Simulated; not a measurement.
Saddle point of CH₈N₂Si, singlet (CH₈N₂Si ([CH3][NH][SiH2][NH2]) → CH₅NSi ([CH3][N][SiH2]) + NH₃ (still joined by a long Si–N bond); bonds formed: N2–H5; bonds broken: N3–H5; bonds weakened to dative contacts: Si1–N2), PBE0-D4/def2-TZVP structure:

| atom | x (Å) | y (Å) | z (Å) |
| --- | --- | --- | --- |
| Si1 | 0.0912 | 0.7507 | 0.7995 |
| N2 | 1.5818 | -0.3601 | 0.9348 |
| N3 | -0.3372 | -0.2021 | -0.4686 |
| C4 | -1.3991 | -0.2930 | -1.4200 |
| H5 | 0.9764 | -0.7792 | 0.0269 |
| H6 | 0.6358 | 2.1396 | 0.6584 |
| H7 | -0.5819 | 0.7050 | 2.1371 |
| H8 | 1.6495 | -0.9815 | 1.7317 |
| H9 | 2.4920 | 0.0237 | 0.7107 |
| H10 | -1.4088 | 0.5358 | -2.1434 |
| H11 | -1.3020 | -1.2134 | -2.0071 |
| H12 | -2.3977 | -0.3253 | -0.9603 |

Energies are electronic, without zero-point energy. Barriers and step energies count from the start structure reached by relaxing down the imaginary mode; all methods use the PBE0-D4 structures, on which another method's saddle can fall below an end. Computed with an electronic-structure code (basis: def2-TZVPP, with def2-QZVPP for the basis limit); correlated methods freeze the cores. B3LYP uses VWN-RPA correlation. Extrapolation: Hartree–Fock as exp(−7.88 √X), correlation as X^−2.97.

```csv
method,barrier (kJ/mol),step energy (kJ/mol)
SPW92,180.0,184.5
PBE-D4,?,184.5
BLYP-D4,?,187.4
r2SCAN-D4,210.4,198.3
B97M-V,221.6,198.0
PBE0-D4,212.7,200.8
B3LYP-D4,219.3,201.1
r2SCAN0-D4,223.6,208.8
BHLYP-D4,242.4,218.3
CAM-B3LYP-D4,?,210.5
wB97X-V,229.2,211.6
wB97M-V,224.7,206.7
B2PLYP,220.9,202.3
PBE-QIDH,223.2,208.5
RPA on PBE,221.6,203.5
HF,278.3,237.4
MP2,217.9,203.2
CCSD,235.1,212.9
CCSD(T),224.3,205.9
```

Q: Fill in the withheld barriers. (Judge from chemistry; the value comes from the calculation.)

A: Computed: PBE-D4 192.5; CAM-B3LYP-D4 227.8; BLYP-D4 203.5 kJ/mol. Each is the energy of the saddle less that of the start structure, by the same method.

For comparison, the barrier by CCSD(T) at an estimated basis limit (MP2 extrapolated from triple and quadruple zeta, plus CCSD(T) − MP2 in triple zeta) is 224.8 kJ/mol.

The T1 diagnostic stays at or below 0.015.

Labels in which every atom is bracketed show which atoms are joined, not bond orders.

For scale, one of the runs: CCSD(T)/def2-TZVPP, 247 basis functions, launched by `dft run in.yaml --threads 4 --pin off --events-out ev --progress --plain --max-ram 9574MiB`. The run took 110 s on 4 CPU threads of an Arm Neoverse V2 (shared host), with 5.1 GiB of host memory at its peak.
